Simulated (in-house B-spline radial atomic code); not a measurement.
Values are calculated unless marked as measured or tabulated.
# C6 from the polarisability at imaginary frequency: Ra

wB97X linear response of the closed shell [Rn] 7s2, from a B-spline radial code for spherical atoms; scalar-relativistic (spin-free one-electron X2C), finite nucleus, no spin-orbit coupling; shells from n = 5 respond.

The dispersion coefficient of two like species is C6 = (3/π) ∫ α(iu)² du from 0 to ∞.

| u (hartree) | α(iu) (bohr³) |
| --- | --- |
| 0 | 223.3 |
| 0.03 | 206.8 |
| 0.07 | 156.9 |
| 0.12 | 102.6 |
| 0.2 | 57.35 |
| 0.3 | 34.46 |
| 0.45 | 20.96 |
| 0.7 | 12.33 |
| 1 | 7.882 |
| 1.5 | 4.592 |
| 2.5 | 2.254 |
| 5 | 0.7998 |

Task: Fit one oscillator, α(iu) = α(0)/(1 + u²/ω²), through u = 0.12 and estimate C6.

Result: From α(0)/α(iu) − 1 = 223.3/102.6 − 1 = 1.1764, ω = u/√1.1764 = 0.1106 hartree (3.0 eV). London's formula gives C6 = (3/4) α(0)² ω = 0.75 × 223.3² × 0.1106 = 4138 hartree·bohr⁶, and the oscillator holds f = α(0) ω² = 2.73 electrons, of a sum of oscillator strengths of 31.0.

Task: How does that compare with the full integral?

Result: The program's quadrature over all excitations gives C6 = 4313, so the single oscillator is off by -4.1 %. At the last point the fit gives α = 0.109 against 0.8: higher excitations, and deeper shells where there are any, keep the true curve higher at large u.

Cost: the calculation behind this took 6.2 s of wall time on one thread of Arm Neoverse N1. The host was shared with other jobs, which can slow a run.
